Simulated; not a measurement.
Correlation energies from several functionals, in hartree. Species: Cn [Rn] 5f14 6d10 7s2; Mc [Rn] 5f14 6d10 7s2 7p3; Bh [Rn] 5f14 6d5 7s2. Calculated with a radial shooting solver on a logarithmic mesh with Libxc functionals: non-relativistic Kohn-Sham, exchange-only B88, spin-polarised, spherical densities, point nucleus. Every spin shell is full or empty, so the densities are truly spherical. Functionals are evaluated on that one density, not self-consistently.

[
 {"functional": "PW92", "Cn": "-12.202", "Mc": "-12.515", "Bh": "-11.538"},
 {"functional": "PZ", "Cn": "-12.220", "Mc": "-12.532", "Bh": "-11.548"},
 {"functional": "Wigner", "Cn": "-6.0858", "Mc": "-6.1762", "Bh": "-5.7059"},
 {"functional": "Chachiyo", "Cn": "-12.082", "Mc": "-12.392", "Bh": "-11.419"},
 {"functional": "PBE", "Cn": "-7.4172", "Mc": "-7.6150", "Bh": "-6.9741"},
 {"functional": "PBEsol", "Cn": "-8.2393", "Mc": "-8.4574", "Bh": "-7.7577"},
 {"functional": "LYP", "Cn": "-6.2560", "Mc": "-6.3885", "Bh": "-5.9032"},
 {"functional": "P86", "Cn": "-8.2915", "Mc": "-8.5129", "Bh": "-7.8050"},
 {"functional": "PW91", "Cn": "-7.9217", "Mc": "-8.1333", "Bh": "-7.4555"},
 {"functional": "TPSS", "Cn": "-7.4124", "Mc": "-7.6069", "Bh": "-6.9672"},
 {"functional": "revTPSS", "Cn": "-7.4645", "Mc": "-7.6597", "Bh": "-7.0173"},
 {"functional": "SCAN", "Cn": "-7.4734", "Mc": "-7.6669", "Bh": "-7.0471"},
 {"functional": "r2SCAN", "Cn": "-7.4734", "Mc": "-7.6688", "Bh": "-7.0491"},
 {"functional": "B95", "Cn": "-9.2830", "Mc": "-9.5371", "Bh": "-8.7225"}
]

Timing: 3 timed runs behind this took 0.31 to 0.33 s of wall time each, on one thread (processor not recorded).
